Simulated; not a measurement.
C6H13 (SMILES [CH2]CCCCC), doublet, geometry from GFN2-xTB. Base run: PBE/def2-SVP run with an electronic-structure code.

Geometry (Å):
```xyz
19

C     -2.9843    -0.6604    -0.0497
C     -1.5860    -0.5192     0.3808
C     -0.8569     0.6036    -0.4007
C      0.5707     0.8412     0.0871
C      1.5200    -0.3182    -0.2073
C      2.9540     0.0203     0.1827
H     -3.2226    -1.2016    -0.9451
H     -3.7606    -0.0815     0.4117
H     -1.5379    -0.2725     1.4443
H     -1.0463    -1.4535     0.2093
H     -0.8455     0.3454    -1.4614
H     -1.4304     1.5262    -0.2878
H      0.5592     1.0350     1.1625
H      0.9553     1.7393    -0.4043
H      1.4804    -0.5539    -1.2733
H      1.2027    -1.2055     0.3432
H      3.6159    -0.8171    -0.0258
H      3.0160     0.2504     1.2443
H      3.3085     0.8847    -0.3749
```
Charge 0, spin multiplicity 2.
Orbitals are unrestricted.
All else is at the program's defaults.
Base energy -235.88266 Eh.

The base run was repeated with changes; each row names its change, and settings that it needs were set with it.

```csv
change,ΔE vs base (kcal/mol)
base,0.000
nuclear_model = gaussian,0.012
accuracy = high,0.002
"final_grid = 6, 12, 29",-0.001
forces = on,0.000
lower_state_search = full,0.000
lower_state_search = light,0.000
"point_charge = charge:-1.0 position_ang:-3.6612, -5.5156, -1.6481",-0.421
"point_charge = charge:1.0 position_ang:6.1295, -0.7624, -3.2305",-0.98
"final_grid = 10, 20, 41",0.001
lower_state_search = off,0.000
```
